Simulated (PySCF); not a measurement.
Hirshfeld charges from PBE0/pcSseg-1 densities (PySCF) at GFN2-xTB geometries, gas phase, one conformer each. Species are given as SMILES. The Hirshfeld scheme weights the molecular density at each point by an atom's share of the summed free-atom densities.

(1) Rank these species by the highest charge on any of their hydrogens, lowest value first.
A. `N[Si@H](P)O[SiH2][SiH3]`
B. `C#C[Si@H]1C[C@H](C#N)C1`
C. `N#CCC#C[SiH]1CC1`
D. `C=C[C@@H](C#N)[Si@H](C)P`

(2) Rank these species by the lowest charge on any of their atoms, highest value first.
A. `N#CCC#C[SiH]1CC1`
B. `P[Si@@H](N)O[SiH2][SiH3]`
C. `O=[P@H]1C=CCC1`
D. `C(#P)[C@@H](C)OC`
E. `C=C[C@@H](C#N)[Si@H](C)P`

(3) For each of these, name the hydrogen and the heavy atom of highest charge and the atom of lowest charge, and give the mean charge of the hydrogens: `[NH2:1][Si@H:2]([PH2:3])[O:4][SiH2:5][SiH3:6]`; `[CH3:1][O:2][C@H:3]([CH3:4])[C:5]#[P:6]`; `[O:1]=[P@H:2]1[CH:3]=[CH:4][CH2:5][CH2:6]1`; `[N:1]#[C:2][CH2:3][C:4]#[C:5][SiH:6]1[CH2:7][CH2:8]1`; `[CH2:1]=[CH:2][C@@H:3]([C:4]#[N:5])[Si@H:6]([CH3:7])[PH2:8]`; `[CH:1]#[C:2][Si@H:3]1[CH2:4][C@H:5]([C:6]#[N:7])[CH2:8]1`; `[CH3:1]/[CH:2]=[CH:3]/[C:4]#[N:5]`.

## Answers

(1) D (+0.064 e), C (+0.087 e), B (+0.101 e), A (+0.120 e).

(2) D (-0.134 e), A (-0.215 e), E (-0.236 e), B (-0.321 e), C (-0.410 e).

(3) 
```
                  SMILES                    H of highest charge  its q (e)     heavy atom of highest charge  its q (e)        atom of lowest charge  its q (e)  mean q of all H (e)
 N[Si@H](P)O[SiH2][SiH3]                 H on N1 (N–H hydrogen)     +0.120       Si2 (oxygen-bound silicon)     +0.389  N1 (silicon-bound nitrogen)     -0.321               -0.027
           CO[C@H](C)C#P              H on C1 (methyl hydrogen)     +0.052  C3 (sp3 carbon bound to oxygen)     +0.049            O2 (ether oxygen)     -0.134               +0.043
          O=[P@H]1C=CCC1  H on C3 or H on C4 (vinylic hydrogen)     +0.059       P2 (phosphoryl phosphorus)     +0.402       O1 (phosphoryl oxygen)     -0.410               +0.044
        N#CCC#C[SiH]1CC1           H on C3 (methylene hydrogen)     +0.087                Si6 (SiH silicon)     +0.345        N1 (nitrile nitrogen)     -0.215               +0.043
C=C[C@@H](C#N)[Si@H](C)P             H on C3 (methine hydrogen)     +0.064                Si6 (SiH silicon)     +0.333        N5 (nitrile nitrogen)     -0.236               +0.027
 C#C[Si@H]1C[C@H](C#N)C1              H on C1 (alkyne hydrogen)     +0.101                Si3 (SiH silicon)     +0.405        N7 (nitrile nitrogen)     -0.237               +0.041
               C/C=C/C#N             H on C3 (vinylic hydrogen)     +0.066              C4 (nitrile carbon)     +0.072        N5 (nitrile nitrogen)     -0.227               +0.059
```

'Or' marks atoms within 0.002 e of each other.

Run times: 7 timed runs behind this (PBE0/pcSseg-1 NMR shielding; inputs of 10 to 18 atoms) took 8.4 s to 2 min of wall time each (median 43 s), on one thread of various Arm Neoverse and Intel Xeon processors (where recorded). Some hosts were shared with other jobs, which can slow a run.
